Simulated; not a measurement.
At68+, configuration [Ne] 3s2 3p5. All-electron calculation, non-relativistic Kohn-Sham, PBE, spin-polarised, spherical densities, point nucleus; open shells are filled with parallel spins first (spin-orbit coupling, left out, can overturn this in heavy ions); relativity is left out, which matters for an element this heavy. Program: a radial shooting solver on a logarithmic mesh with Libxc functionals.

Unscreened Slater integrals over Kohn-Sham orbitals (eV). They are taken over the spin-up orbitals. Empty in this configuration: 3d.

| integral | value |
|---|---|
| F0(3p,3p) | 149.21 |
| F2(3p,3p) | 75.078 |
| F0(3p,3s) | 144.23 |
| G1(3p,3s) | 91.097 |
| F0(3p,2p) | 196.22 |
| F2(3p,2p) | 51.731 |
| G0(3p,2p) | 20.103 |
| G2(3p,2p) | 22.556 |
| F0(3p,3d) | 158.60 |
| F2(3p,3d) | 75.434 |
| G1(3p,3d) | 75.503 |
| G3(3p,3d) | 51.939 |
| F0(3s,3s) | 140.26 |
| F0(3s,2p) | 183.64 |
| G1(3s,2p) | 19.346 |
| F0(3s,3d) | 152.58 |
| G2(3s,3d) | 52.752 |
| F0(2p,2p) | 396.63 |
| F2(2p,2p) | 190.65 |
| F0(2p,3d) | 218.84 |
| F2(2p,3d) | 71.635 |
| G1(2p,3d) | 69.596 |
| G3(2p,3d) | 40.391 |
| F0(3d,3d) | 175.02 |
| F2(3d,3d) | 91.502 |
| F4(3d,3d) | 59.450 |

Derived for the open shells (J is the average intra-shell exchange parameter used in DFT+U). 3p: J = F2/5 = 15.02 eV.

The run behind this took 0.14 s of wall time on one thread (processor not recorded).
